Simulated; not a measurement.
Ionisation ladder of iodine, from I I to I XXII. Each ion is in the ground configuration listed by NIST, and IE = E(next ion) - E(this ion). All-electron calculation, scalar-relativistic Kohn-Sham, BLYP, spin-polarised, spherical densities, finite nucleus; open shells are filled with parallel spins first (spin-orbit coupling, left out, can overturn this in heavy ions); Fermi nuclear charge, rms radius 4.75 fm. Program: a radial shooting solver on a logarithmic mesh with Libxc functionals.

[
 {"species": "I I", "configuration": "[Kr] 4d10 5s2 5p5", "E (hartree)": "-7116.83604", "IE, Delta-SCF (eV)": "10.468", "-e(HOMO) (eV)": "6.623", "HOMO": "5p down", "<r> HOMO (bohr)": "2.50", "IE, NIST (eV)": "10.451", "kind": "exp.", "error (eV)": "+0.017"},
 {"species": "I II", "configuration": "[Kr] 4d10 5s2 5p4", "E (hartree)": "-7116.45133", "IE, Delta-SCF (eV)": "18.721", "-e(HOMO) (eV)": "14.469", "HOMO": "5p down", "<r> HOMO (bohr)": "2.35", "IE, NIST (eV)": "19.131", "kind": "exp.", "error (eV)": "-0.410"},
 {"species": "I III", "configuration": "[Kr] 4d10 5s2 5p3", "E (hartree)": "-7115.76336", "IE, Delta-SCF (eV)": "29.979", "-e(HOMO) (eV)": "25.148", "HOMO": "5p up", "<r> HOMO (bohr)": "2.20", "IE, NIST (eV)": "29.57", "kind": "exp.", "error (eV)": "+0.409"},
 {"species": "I IV", "configuration": "[Kr] 4d10 5s2 5p2", "E (hartree)": "-7114.66165", "IE, Delta-SCF (eV)": "39.991", "-e(HOMO) (eV)": "34.917", "HOMO": "5p up", "<r> HOMO (bohr)": "2.11", "IE, NIST (eV)": "40.36", "kind": "exp.", "error (eV)": "-0.366"},
 {"species": "I V", "configuration": "[Kr] 4d10 5s2 5p1", "E (hartree)": "-7113.19202", "IE, Delta-SCF (eV)": "50.388", "-e(HOMO) (eV)": "45.152", "HOMO": "5p up", "<r> HOMO (bohr)": "2.03", "IE, NIST (eV)": "51.52", "kind": "exp.", "error (eV)": "-1.132"},
 {"species": "I VI", "configuration": "[Kr] 4d10 5s2", "E (hartree)": "-7111.34031", "IE, Delta-SCF (eV)": "75.182", "-e(HOMO) (eV)": "69.138", "HOMO": "5s", "<r> HOMO (bohr)": "1.75", "IE, NIST (eV)": "74.4", "kind": "semi-emp.", "error (eV)": "+0.782"},
 {"species": "I VII", "configuration": "[Kr] 4d10 5s1", "E (hartree)": "-7108.57744", "IE, Delta-SCF (eV)": "88.880", "-e(HOMO) (eV)": "82.561", "HOMO": "5s up", "<r> HOMO (bohr)": "1.70", "IE, NIST (eV)": "87.6", "kind": "semi-emp.", "error (eV)": "+1.270"},
 {"species": "I VIII", "configuration": "[Kr] 4d10", "E (hartree)": "-7105.31117", "IE, Delta-SCF (eV)": "150.90", "-e(HOMO) (eV)": "139.59", "HOMO": "4d", "<r> HOMO (bohr)": "0.896", "IE, NIST (eV)": "150.8", "kind": "exp.", "error (eV)": "+0.1"},
 {"species": "I IX", "configuration": "[Kr] 4d9", "E (hartree)": "-7099.76562", "IE, Delta-SCF (eV)": "174.12", "-e(HOMO) (eV)": "162.43", "HOMO": "4d down", "<r> HOMO (bohr)": "0.877", "IE, NIST (eV)": "171", "kind": "theory", "error (eV)": "+3.1"},
 {"species": "I X", "configuration": "[Kr] 4d8", "E (hartree)": "-7093.36697", "IE, Delta-SCF (eV)": "198.06", "-e(HOMO) (eV)": "186.02", "HOMO": "4d down", "<r> HOMO (bohr)": "0.859", "IE, NIST (eV)": "197", "kind": "theory", "error (eV)": "+1.1"},
 {"species": "I XI", "configuration": "[Kr] 4d7", "E (hartree)": "-7086.08849", "IE, Delta-SCF (eV)": "222.67", "-e(HOMO) (eV)": "210.31", "HOMO": "4d down", "<r> HOMO (bohr)": "0.842", "IE, NIST (eV)": "221", "kind": "theory", "error (eV)": "+1.8"},
 {"species": "I XII", "configuration": "[Kr] 4d6", "E (hartree)": "-7077.90537", "IE, Delta-SCF (eV)": "247.92", "-e(HOMO) (eV)": "235.26", "HOMO": "4d down", "<r> HOMO (bohr)": "0.826", "IE, NIST (eV)": "247", "kind": "theory", "error (eV)": "+0.9"},
 {"species": "I XIII", "configuration": "[Kr] 4d5", "E (hartree)": "-7068.79436", "IE, Delta-SCF (eV)": "281.00", "-e(HOMO) (eV)": "267.63", "HOMO": "4d up", "<r> HOMO (bohr)": "0.808", "IE, NIST (eV)": "279", "kind": "theory", "error (eV)": "+2.0"},
 {"species": "I XIV", "configuration": "[Kr] 4d4", "E (hartree)": "-7058.46771", "IE, Delta-SCF (eV)": "308.31", "-e(HOMO) (eV)": "294.63", "HOMO": "4d up", "<r> HOMO (bohr)": "0.794", "IE, NIST (eV)": "307", "kind": "theory", "error (eV)": "+1.3"},
 {"species": "I XV", "configuration": "[Kr] 4d3", "E (hartree)": "-7047.13771", "IE, Delta-SCF (eV)": "336.20", "-e(HOMO) (eV)": "322.24", "HOMO": "4d up", "<r> HOMO (bohr)": "0.781", "IE, NIST (eV)": "335", "kind": "theory", "error (eV)": "+1.2"},
 {"species": "I XVI", "configuration": "[Kr] 4d2", "E (hartree)": "-7034.78275", "IE, Delta-SCF (eV)": "364.62", "-e(HOMO) (eV)": "350.41", "HOMO": "4d up", "<r> HOMO (bohr)": "0.768", "IE, NIST (eV)": "365", "kind": "theory", "error (eV)": "-0.4"},
 {"species": "I XVII", "configuration": "[Kr] 4d1", "E (hartree)": "-7021.38309", "IE, Delta-SCF (eV)": "393.52", "-e(HOMO) (eV)": "379.10", "HOMO": "4d up", "<r> HOMO (bohr)": "0.756", "IE, NIST (eV)": "393", "kind": "theory", "error (eV)": "+0.5"},
 {"species": "I XVIII", "configuration": "[Kr]", "E (hartree)": "-7006.92148", "IE, Delta-SCF (eV)": "509.87", "-e(HOMO) (eV)": "494.76", "HOMO": "4p", "<r> HOMO (bohr)": "0.710", "IE, NIST (eV)": "505", "kind": "theory", "error (eV)": "+4.9"},
 {"species": "I XIX", "configuration": "[Ar] 3d10 4s2 4p5", "E (hartree)": "-6988.18422", "IE, Delta-SCF (eV)": "540.49", "-e(HOMO) (eV)": "525.36", "HOMO": "4p down", "<r> HOMO (bohr)": "0.703", "IE, NIST (eV)": "535", "kind": "theory", "error (eV)": "+5.5"},
 {"species": "I XX", "configuration": "[Ar] 3d10 4s2 4p4", "E (hartree)": "-6968.32150", "IE, Delta-SCF (eV)": "571.13", "-e(HOMO) (eV)": "556.00", "HOMO": "4p down", "<r> HOMO (bohr)": "0.695", "IE, NIST (eV)": "569", "kind": "theory", "error (eV)": "+2.1"},
 {"species": "I XXI", "configuration": "[Ar] 3d10 4s2 4p3", "E (hartree)": "-6947.33286", "IE, Delta-SCF (eV)": "610.98", "-e(HOMO) (eV)": "595.05", "HOMO": "4p up", "<r> HOMO (bohr)": "0.687", "IE, NIST (eV)": "601", "kind": "theory", "error (eV)": "+10.0"},
 {"species": "I XXII", "configuration": "[Ar] 3d10 4s2 4p2", "E (hartree)": "-6924.87977", "IE, Delta-SCF (eV)": "643.27", "-e(HOMO) (eV)": "627.33", "HOMO": "4p up", "<r> HOMO (bohr)": "0.681", "IE, NIST (eV)": "649", "kind": "theory", "error (eV)": "-5.7"}
]

Reference values: NIST Atomic Spectra Database (exp. = measured, semi-emp. = semi-empirical, theory = theoretical value adopted there). Errors are taken from the NIST values before rounding. The ionisation energy per charge of the ion left behind rises most, in proportion, at I VIII ([Kr] 4d10), from 12.697 to 18.863 eV. Against the entries that are not theoretical the mean signed error is -0.1 % and the largest -2.2 %. Open shells are spherical and high-spin; term and fine-structure splittings are not resolved. Spin-orbit splitting is averaged out at the scalar-relativistic level.

Run times: 23 timed runs behind this took 0.17 to 4.1 s of wall time each (median 0.24 s), on one thread (processor not recorded).
